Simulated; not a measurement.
Rn2+, 84 electrons, occupied as [Hg] 6p4.

Calculated with a radial shooting solver on a logarithmic mesh with Libxc functionals: scalar-relativistic Kohn-Sham, PBE, spin-unpolarised, spherical densities, point nucleus.

Energy parts (Ry):
| part | energy |
|---|---|
| total | -47110.8331 |
| kinetic | 54070.8114 |
| electron-nucleus | -118123.7675 |
| Hartree | 17779.9504 |
| exchange-correlation | -837.8275 |

Orbitals (lengths in bohr, moments of r in powers of bohr; <r^-3> diverges for s and p1/2):
| orbital | occ. | eigenvalue (Ry) | <r^-3> | <r^4> | <1/r> |
|---|---|---|---|---|---|
| 1s | 2 | -7252.334 | - | 2.776e-07 | 109.5 |
| 2s | 2 | -1321.807 | - | 0.00003926 | 25.75 |
| 2p | 6 | -1120.521 | 35870 | 0.00003376 | 22.18 |
| 3s | 2 | -325.2855 | - | 0.001397 | 9.526 |
| 3p | 6 | -268.3961 | 8475 | 0.001599 | 8.505 |
| 3d | 10 | -214.0331 | 995.1 | 0.001228 | 7.949 |
| 4s | 2 | -78.67116 | - | 0.02950 | 4.126 |
| 4p | 6 | -60.05345 | 2143 | 0.04010 | 3.679 |
| 4d | 10 | -39.64231 | 225.4 | 0.05225 | 3.318 |
| 4f | 14 | -17.39678 | 47.99 | 0.07187 | 2.951 |
| 5s | 2 | -16.28619 | - | 0.6189 | 1.792 |
| 5p | 6 | -10.85520 | 446.2 | 1.054 | 1.544 |
| 5d | 10 | -4.85595 | 34.64 | 2.734 | 1.224 |
| 6s | 2 | -2.97921 | - | 19.32 | 0.7171 |
| 6p | 4 | -1.83415 | 59.22 | 47.94 | 0.5662 |

The highest occupied level is 6p at -24.955 eV. The density falls to 0.001 e/bohr^3 at r = 4.01 bohr. For comparison, the ionisation energy in NIST's Atomic Spectra Database is 29 eV (semi-empirical). In exact Kohn-Sham theory the highest level is minus the ionisation energy, but local and semilocal functionals leave it too shallow, through self-interaction and a potential that decays too fast; potentials with the right tail come closer.

Beside tabulated values, note that spin-unpolarised runs miss the spin-polarisation part of the exchange energy of open shells, and scalar-relativistic runs lack spin-orbit coupling.

Timing: the run behind this took 0.23 s of wall time on one thread (processor not recorded).
